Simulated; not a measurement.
Species: Lv. Configuration: [Rn] 5f14 6d10 7s2 7p4 (a chosen configuration; the ground configuration is not known). Method: scalar-relativistic Kohn-Sham, PBE, spin-unpolarised, spherical densities, point nucleus; computed with a radial shooting solver on a logarithmic mesh with Libxc functionals.

Normalised radial functions P(r) = r R(r), r in bohr:

r,7s
0.0005084,0.0579
0.0008216,0.0704
0.001328,0.0824
0.002146,0.0899
0.00344,0.0858
0.00556,0.0592
0.008985,0.0003
0.01452,-0.0809
0.02347,-0.1237
0.03792,-0.0289
0.06129,0.1532
0.09825,0.0643
0.1588,-0.2297
0.2566,0.1185
0.4147,0.1824
0.6702,-0.4594
1.083,0.2380
1.75,0.8638
2.806,0.4410
4.535,0.0677
7.329,0.0023

7s: eigenvalue -22.027 eV, 6 radial nodes at r = 0.00900, 0.0409, 0.108, 0.232, 0.468, 0.978 bohr, <r> = 1.94 bohr, 90 % of the charge inside 2.78 bohr.

The calculation behind this took 0.3 s of wall time on one thread (processor not recorded).
